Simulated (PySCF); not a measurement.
# A survey of 33S NMR shifts

- geometry from GFN2-xTB
- shieldings: GIAO PBE0/pcSseg-1
- code: PySCF 2.14
- no solvent, rapidly exchanging positions averaged, non-relativistic, a single conformation

Shieldings were converted by a linear fit to measured shifts: 33S: δ = 158.28 − 0.937σ (rms 33.3 ppm, 20 shifts vs sulfate, solution or neat liquid). A few per cent of atoms miss by over 2 rms, more outside the fitted compound classes.

Q: Give the 33S shifts of `Cc1ccc(-c2cccs2)s1`, `C=Cc1[nH]nc(S[SiH3])c1N`, `COCCS`.

A: 
```csv
compound,environment,δ (ppm)
[CH3:1][c:2]1[cH:3][cH:4][c:5](-[c:6]2[cH:7][cH:8][cH:9][s:10]2)[s:11]1,S11: aromatic ring sulfur,-105
[CH3:1][c:2]1[cH:3][cH:4][c:5](-[c:6]2[cH:7][cH:8][cH:9][s:10]2)[s:11]1,S10: aromatic ring sulfur,-114
C=Cc1[nH]nc(S[SiH3])c1N,"sulfur bonded to C, Si",-466
COCCS,thiol sulfur,-417
```

Q: Order these by 33S shift, lowest first.
A. C=C[P@H](=S)CCP
B. CS[Si@@H](N)[SiH2]CC#N
C. CC[S@@](C)=O
D. C=CC[P@@](C)(P)=S

A: A (-581 ppm, sulfur bonded to P), B (-464 ppm, sulfur bonded to C, Si), D (-410 ppm, sulfur bonded to P), C (-18 ppm, sulfoxide sulfur).

Timing: 7 timed runs behind this (PBE0/pcSseg-1 NMR shielding; inputs of 13 to 19 atoms) took 9.1 s to 2.6 min of wall time each (median 38 s), on one thread of various Arm Neoverse and Intel Xeon processors (where recorded). Some hosts were shared with other jobs, which can slow a run.
